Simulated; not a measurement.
The nuclear charge of neutral roentgenium is varied continuously with 111 electrons held in [Rn] 5f14 6d10 7s1 (a fixed model configuration). All-electron calculation, scalar-relativistic Kohn-Sham, PBE, spin-polarised, spherical densities, point nucleus; open shells are filled with parallel spins first (spin-orbit coupling, left out, can overturn this in heavy ions). Program: a radial shooting solver on a logarithmic mesh with Libxc functionals. By the Hellmann-Feynman theorem dE/dZ = E(electron-nucleus)/Z, the electronic potential at the nucleus. The scalar-relativistic energy here is not variational (the density holds large components alone), so the two differ by a part that grows with Z.

Z      E (hartree)  E(electron-nucleus)/Z (hartree)  HOMO  e(HOMO) (eV)  <r> HOMO (bohr)
110.8  -45697.7454                         -1104.11    6d        -4.233            1.894
111    -45924.0487                         -1108.50    6d        -6.119            1.855
111.2  -46151.2832                         -1112.91    6d        -8.104            1.818
111.4  -46379.4548                         -1117.34    6d       -10.183            1.785
111.6  -46608.5695                         -1121.80    6d       -12.349            1.755
111.8  -46838.6332                         -1126.29    6d       -14.595            1.726
112    -47069.6523                         -1130.81    6d       -16.919            1.699

The central difference of E at Z = 111 is -1133.844 hartree, to compare with the third column; the second derivative is -23.3 hartree.

Timing: 7 timed runs behind this needed 0.4 to 0.44 s of wall time each (median 0.41 s), on one thread (processor not recorded).
